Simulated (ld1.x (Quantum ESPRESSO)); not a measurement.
**Building the RRKJ potential for As (Z = 33) (PBE, scalar-relativistic).**

| Item | Value |
| --- | --- |
| Element | As (Z = 33) |
| Generator | ld1.x (Quantum ESPRESSO) 7.5 |
| Type | norm-conserving RRKJ (Kleinman–Bylander form) |
| Functional | PBE |
| Relativity | scalar-relativistic |
| Frozen core | [Ar] |
| Valence charge | 15 |
| Reference configuration | 3d10 4s2 4p3 |
| Partial waves | 4s (bound): rc 1.20 bohr; 3d (bound): rc 0.95 bohr; 4f channel at 0.45 Ry: rc 1.55 bohr; 4p (bound): rc 1.70 bohr |
| Local potential | the p channel |
| Core correction | none |

All-electron outer shells of the reference configuration (PBE, scalar-relativistic, ld1.x):

```csv
shell,level (eV),outermost node (bohr),outermost maximum (bohr)
3s,-190.31,0.25,0.52
3p,-133.68,0.22,0.52
3d,-40.65,–,0.47
4s,-14.49,0.73,1.61
4p,-5.19,0.78,2.00
```

(1) Is a potential produced?

## Answers

(1) No. ld1.x (Quantum ESPRESSO) 7.5 stopped with "compute_chi: n is too large": the Bessel-function wave could not be built (negative determinant in compute_phi), and the routine for χ then failed on it.

Run time: the calculation behind this lasted 0.13 s of wall time on one thread (processor not recorded).
